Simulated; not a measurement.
Kinetic energies: the exact non-interacting value of the Kohn-Sham orbitals and orbital-free approximations, in hartree. Species: K4+ [Ne] 3s2 3p3; Ga20+ [Ne] 3s1; Tl3+ [Xe] 4f14 5d10; Bh [Rn] 5f14 6d5 7s2. Method: non-relativistic Kohn-Sham, exchange-only LDA, spin-polarised, spherical densities, point nucleus; computed with a radial shooting solver on a logarithmic mesh with Libxc functionals. Every spin shell is full or empty, so the densities are truly spherical. Functionals are evaluated on that one density, not self-consistently.

functional          K4+    Ga20+     Tl3+       Bh
exact           591.673  1691.08  18946.8  36715.9
Thomas-Fermi     549.94   1580.4    18075    35177
TF + vW          894.34   2539.8    24752    46953
TF + vW/9        588.20   1687.0    18817    36486
TF + vW/5        618.82   1772.3    19411    37533
LC94             592.41   1698.4    18950    36731
APBEK            593.10   1699.9    18955    36736
revAPBEK         595.06   1705.3    18980    36779
Perdew 92        588.28   1687.2    18818    36488
Thakkar          590.84   1693.0    18798    36404
Pearson          583.03   1671.9    18788    36441
LKT              763.26   2175.7    21945    41953
PG1              730.09   2084.6    21283    40787
DePristo-Kress   591.93   1697.9    18908    36643
Ernzerhof        591.65   1698.5    18857    36551

Timing: 4 timed runs behind this needed 0.08 to 0.33 s of wall time each, on one thread (processor not recorded).
